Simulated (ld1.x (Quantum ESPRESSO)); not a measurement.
Values are calculated unless marked as measured or tabulated.
**Hardness and transferability of assorted potentials**

Generated with ld1.x 7.5 (TM, RRKJ, ultrasoft, PAW), atompaw 4.2 or ONCVPSP 4.0.1. The cutoff is in Ry: for ld1.x and atompaw files where the sum of valence levels is converged to 10 mRy in a Bessel basis, for ONCV files where the hardest occupied wave has 1 mHa per electron of residual kinetic energy. The error is the largest all-electron minus pseudo excitation energy over each file’s own test configurations (ionisations up to +4, promotions, holes and added fractions of an electron), all of which were solved. The labels leave out finer settings (local radius, basis sizes, second energies), which also bear on the numbers. Spin-polarised tests are not counted. The rows are a selection from randomly drawn settings: files with unsolved tests, undetermined cutoffs or missed reference levels are left out.

```tsv
element	potential	cutoff (Ry)	largest error (meV)	bound ghosts
H	ultrasoft, BP86, scalar-relativistic, rc 1.10 (s), local smoothed, core correction no, reference 1s0.75	18	-1.3	none
O	TM semilocal, PBE, non-relativistic, rc 0.95/1.10/1.00 (spd), local s, core correction yes, reference 2s2 2p2	110	+195	none
F	ultrasoft, PBE, non-relativistic, rc 0.80/1.20/1.05 (spd), local smoothed, core correction yes, reference 2s2 2p5	50	-57	none
F	PAW, PBEsol, scalar-relativistic, rc 0.70/1.25/1.05 (spd), local d, core correction yes, reference 2s2 2p3	60	+49	none
Al	TM, PBE, scalar-relativistic, rc 2.05/2.55/2.10 (spd), local smoothed, core correction yes, reference 3s2 3p0.5	10	+31	none
Pd	RRKJ, PBE, scalar-relativistic, rc 2.45/1.35/1.35 (spd), local s, core correction yes, reference 4p6 4d10 5s0 5p0	80	-1611	none
Sb	TM, PBE, fully relativistic, rc 2.00/1.80/1.45 (spd), local s, core correction yes, reference 4d10 5s1.75 5p3.25	90	-356	none
Po	TM, PBE, scalar-relativistic, rc 1.40/2.50/2.55 (spd), local p, core correction no, reference 6s2 6p4	70	+131	none
```

Question: Fill in the row for Xe: ultrasoft, PBE, scalar-relativistic, rc 1.75/2.15/1.05/1.60 (spdf), local smoothed, core correction no, reference 4d10 5s2 5p6.

Answer: cutoff 140 Ry, largest error -349 meV, bound ghosts: none.

Cost: 9 timed runs behind this needed 0.3 to 3 s of wall time each (median 1.3 s), on one thread (processor not recorded).
